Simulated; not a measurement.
The gradient vanishes at this geometry of C3H12Si2 (drawn as CCC([SiH3])[SiH3]) (point group Cs).

```xyz
17

C     -0.9602     0.9427    -1.3544
C     -0.0792    -0.2949    -1.2878
C      0.4627    -0.6244     0.1165
Si    -0.8762    -1.0816     1.3580
Si     1.6383     0.6768     0.8007
H     -0.4241     1.8396    -1.0325
H     -1.8437     0.8460    -0.7176
H     -1.3074     1.1153    -2.3753
H     -0.6451    -1.1554    -1.6623
H      0.7651    -0.1683    -1.9750
H      1.0809    -1.5313     0.0443
H     -1.8189    -2.0622     0.7491
H     -1.6631     0.0998     1.8036
H     -0.2553    -1.6986     2.5611
H      2.6375     1.0540    -0.2386
H      0.9289     1.9126     1.2289
H      2.3597     0.1300     1.9814
```
Charge 0, spin multiplicity 1.

Q: Is this stationary point a minimum or a saddle point for PBE0/def2-TZVP, restricted? Give the evidence from the Hessian.

A: Minimum. Modes (cm⁻¹): 41, 108, 130, 158, 197, 204, 279, 406, 510, 564, 591, 677, 756, 764, 830, 906, 908, 940, 942, 951, 951, 956, 1035, 1040, 1098, 1149, 1234, 1304, 1365, 1415, 1485, 1491, 1497, 2203, 2208, 2217, 2219, 2224, 2226, 3021, 3033, 3047, 3060, 3116, 3125. Another start of this set ends 0.61 kcal/mol lower at this level (same bonds; that end against this one: another conformation, C–C–C–Si torsions 61/174° against 65°; C1).
